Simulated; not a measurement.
The plutonium ion Pu83+, 11 electrons, occupied as [Ne] 3s1.

Method: Dirac Kohn-Sham, exchange-only PBE, spin-unpolarised, spherical densities, finite nucleus; Fermi nuclear charge, rms radius 5.8948 fm; computed with a radial shooting solver on a logarithmic mesh with Libxc functionals.

Energy parts (eV):
total: -533019.89
kinetic: 701744.28
electron-nucleus: -1262444.09
Hartree: 33087.98
exchange: -5408.06

Orbitals (lengths in bohr, moments of r in powers of bohr; r(max) is where P^2 peaks):
| orbital | occ. | eigenvalue (eV) | <1/r> | r(max) | small-component weight |
|---|---|---|---|---|---|
| 1s1/2 | 2 | -130553.0 | 127.4 | 0.007814 | 1.34e-01 |
| 2s1/2 | 2 | -31128.26 | 32.82 | 0.04667 | 3.24e-02 |
| 2p1/2 | 2 | -30485.78 | 32.75 | 0.03301 | 3.25e-02 |
| 2p3/2 | 4 | -26091.68 | 23.72 | 0.04203 | 2.75e-02 |
| 3s1/2 | 1 | -12792.15 | 13.00 | 0.1262 | 1.30e-02 |
| 3p1/2 | 0 | -12568.86 | 12.92 | 0.1158 | 1.29e-02 |
| 3p3/2 | 0 | -11342.94 | 10.39 | 0.1313 | 1.16e-02 |
| 4s1/2 | 0 | -6872.089 | 6.805 | 0.2499 | 6.94e-03 |

The highest occupied level is 3s1/2 at -12792.1 eV. The electron density at the nucleus is 7.056e+06 e/bohr^3. The density falls to 0.001 e/bohr^3 at r = 0.38 bohr. For comparison, the ionisation energy in NIST's Atomic Spectra Database is 12840 eV (theoretical). In exact Kohn-Sham theory the highest level is minus the ionisation energy; the functional's error, spin-orbit coupling or QED terms that a run lacks, the filling of open shells and the uncertainty of a tabulated value can all part the two.

Beside tabulated values, note that spin-unpolarised runs miss the spin-polarisation part of the exchange energy of open shells.

The run behind this needed 0.07 s on one thread (processor not recorded).
